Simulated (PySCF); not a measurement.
Here is a job for PySCF.
```python
from pyscf import gto, scf

mol = gto.Mole()
mol.atom = '''
    Cl   -1.43456791   -0.16093157    0.09373424
    C    -0.00371630    0.60436866   -0.03275166
    Cl    1.43649532   -0.15251592   -0.07674804
    H    -0.01046814    1.70239539   -0.09225541
'''
mol.basis = '6-311g**'
mol.charge = 1
mol.verbose = 4
mol.build()

mf = scf.RHF(mol)
mf = mf.density_fit(auxbasis='def2-universal-jkfit')
mf.kernel()
mf.analyze()
```

### Question
Give the number of basis functions at the level DF-HF/6-311G** in PySCF.

### Answer
76

### Question
What HOMO-LUMO gap does DF-HF/6-311G** give?

### Answer
13.19 eV

### Question
What is the computed nuclear repulsion energy (DF-HF/6-311G**)?

### Answer
130.0347 Eh

### Question
What HOMO energy does DF-HF/6-311G** give?

### Answer
-19.74 eV

### Question
What total energy does DF-HF/6-311G** give?

### Answer
-957.1112 Eh
